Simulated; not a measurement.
## MP2, SCS-MP2 and SOS-MP2 from spin components

System: H$_{5}$B$_{3}$N$_{3}$, charge -1, singlet, geometry from GFN2-xTB (a state made from the parent by changing its charge) (a gas-phase anion, which may not be bound at this level). Level: MP2/def2-SVP. Sums are taken with unrounded values, so a last digit can differ.

Input for the program:
Input:
```yaml
crystal:
  periodic: [false, false, false]
  atoms:
    - {symbol: B, position_ang: [-0.90282042, 1.08164098, 0.28505070]}
    - {symbol: N, position_ang: [-1.49487242, -0.14062443, 0.03058787]}
    - {symbol: B, position_ang: [-0.69616374, -1.23205932, -0.25233251]}
    - {symbol: N, position_ang: [0.76741479, -1.10795947, -0.28538343]}
    - {symbol: B, position_ang: [1.38682116, 0.13045991, -0.02837694]}
    - {symbol: N, position_ang: [0.55835230, 1.23267596, 0.25825577]}
    - {symbol: H, position_ang: [-1.52290935, 2.09006731, 0.54150788]}
    - {symbol: H, position_ang: [-1.12727750, -2.33937354, -0.48728013]}
    - {symbol: H, position_ang: [1.33487180, -1.92061508, -0.49489597]}
    - {symbol: H, position_ang: [2.58747553, 0.24340690, -0.05294456]}
    - {symbol: H, position_ang: [0.97239181, 2.13766211, 0.44768506]}
basis:
  gaussian:
    orbitals: def2-SVP
total_charge: -1
magnetization: {spin_polarized: false}
correlation: {method: mp2}
```

It gave an SCF energy of -240.345678 Eh, a same-spin correlation energy of -0.191556 Eh and an opposite-spin one of -0.558751 Eh.

Q: Work out the MP2, SCS-MP2 (6/5 and 1/3) and SOS-MP2 (1.3 and 0) correlation and total energies.

A: MP2: -0.558751 + (-0.191556) = -0.750308 Eh, total -241.095986 Eh, as the program printed. SCS-MP2: 1.2 × (-0.558751) + (-0.191556)/3 = -0.734354 Eh, total -241.080032 Eh. SOS-MP2: 1.3 × (-0.558751) = -0.726377 Eh, total -241.072055 Eh. Opposite spins carry 74 % of the MP2 correlation; same-spin pairs are already kept apart by exchange.
